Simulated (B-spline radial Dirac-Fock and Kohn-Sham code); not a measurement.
**Atomic SCF run for Fm⁵⁺**

ΔSCF core binding energies without Breit or QED terms, calculated with a radial atomic solver. Keys: rel is the Hamiltonian (dirac, or spin-free x2c and nr, where L3 and M5 stand for the whole 2p and 3d shells), method is hf or an exchange,correlation pair (spin-unpolarised, also for the hole states), nuc the nuclear model, radius_factor scales its radius, rmax is the box in bohr, h the logarithmic mesh step, order the B-spline order, points the quadrature points per cell, c_factor scales the speed of light, and damp, ndamp, maxit and tol steer the iteration. The run stops when the commutator error falls below 10·tol·max(1, Z/10), or the numerical noise floor, and the energy has settled to about 1e-8 Ha; the virial ratio is −V/T.

Input (task.json):

```json
{"items": [{"Z": 100, "q": 5, "cfg": [[1, 0, 2], [2, 0, 2], [2, 1, 6], [3, 0, 2], [3, 1, 6], [3, 2, 10], [4, 0, 2], [4, 1, 6], [4, 2, 10], [4, 3, 14], [5, 0, 2], [5, 1, 6], [5, 2, 10], [5, 3, 9], [6, 0, 2], [6, 1, 6]], "A": 257, "rrms": 5.8852, "do": "settings", "holes": ["K", "L3", "M5"],
  "settings": [{"rel": "dirac", "method": "b88,lyp", "nuc": "fermi", "radius_factor": 1.0, "rmax": 80.0, "h": 0.3, "order": 8, "points": 10, "c_factor": 1.0, "maxit": 60, "damp": 0.2, "ndamp": 3, "tol": 1e-08}]}]}
```

Command: `python xray2_run.py task.json out`

Ground-state iterations:

```
iter   energy (Ha)        error
   1   -34847.60426092  4.81e+00
   2   -34863.82649282  1.08e+00
   3   -34871.42190508  6.00e-01
   4   -34874.06144622  4.36e-01
   5   -34871.39987061  5.34e-01
   6   -34877.12200563  4.56e-02
   7   -34877.14702919  1.51e-02
   8   -34877.15143616  6.65e-04
   9   -34877.15144098  3.41e-05
  10   -34877.15144100  1.28e-06
  11   -34877.15144100  3.42e-08
```

The ground state converged in 11 iterations, with total energy -34877.15144 Ha, virial ratio 1.77693 and highest orbital energy -67.74 eV. ΔSCF binding energies: K (1s) 143110.5 eV, L3 (2p3/2) 20959.9 eV, M5 (3d5/2) 4547.2 eV.
